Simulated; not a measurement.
The numbers below are computed, except where a source is named.
The radon ion Rn12+, configuration [Xe] 4f14 5d6 (the NIST ground configuration). Code: a radial shooting solver on a logarithmic mesh with Libxc functionals. Model: scalar-relativistic Kohn-Sham, PBE, spin-unpolarised, spherical densities, point nucleus.

Normalised radial functions P(r) = r R(r), r in bohr:

```
   r/bohr * 4p, o 5d (the largest magnitude, 1.89, reaches the edge; | marks zero, & curves that meet)
  0.00282                             o*
 0.003256                             o*
 0.003761                             o*
 0.004343                             o*
 0.005016                             o *
 0.005793                             o *
  0.00669                             o *
 0.007726                             o  *
 0.008923                             o   *
  0.01031                             o   *
   0.0119                             o    *
  0.01374                             o     *
  0.01587                             o      *
  0.01833                             |o      *
  0.02117                             |o       *
  0.02445                             |o        *
  0.02824                             |o         *
  0.03261                             | o        *
  0.03766                             | o        *
  0.04349                             |  o      *
  0.05023                             |   o  *
  0.05755                             |   *o
  0.06646                             *    o
  0.07676                        *    |     o
  0.08864                   *         |     o
   0.1024               *             |     o
   0.1182             *               |     o
   0.1365              *              |   o
   0.1577                  *          | o
   0.1821                        *   o|
   0.2103                        o    |   *
   0.2429                      o      |             *
   0.2805                    o        |                     *
    0.324                    o        |                         *
   0.3741                      o      |                          *
   0.4321                          o  |                       *
    0.499                             | o                *
   0.5763                             |      o     *
   0.6656                             |       *   o
   0.7686                             |   *           o
   0.8877                             | *              o
    1.025                             |*              o
    1.175                             *             o
    1.356                             *         o
    1.567                             *      o
    1.809                             *   o
    2.089                             * o
    2.413                             *o
    2.787                             &
    3.218                             &
    3.717                             &
    4.293                             &
    4.957                             &
```

4p: eigenvalue -1001.7 eV, 2 radial nodes at r = 0.0661, 0.196 bohr, <r> = 0.381 bohr, 90 % of the charge inside 0.551 bohr. 5d: eigenvalue -232.97 eV, 2 radial nodes at r = 0.171, 0.476 bohr, <r> = 0.970 bohr, 90 % of the charge inside 1.39 bohr.

Run time: the calculation behind this needed 0.22 s on one thread (processor not recorded).
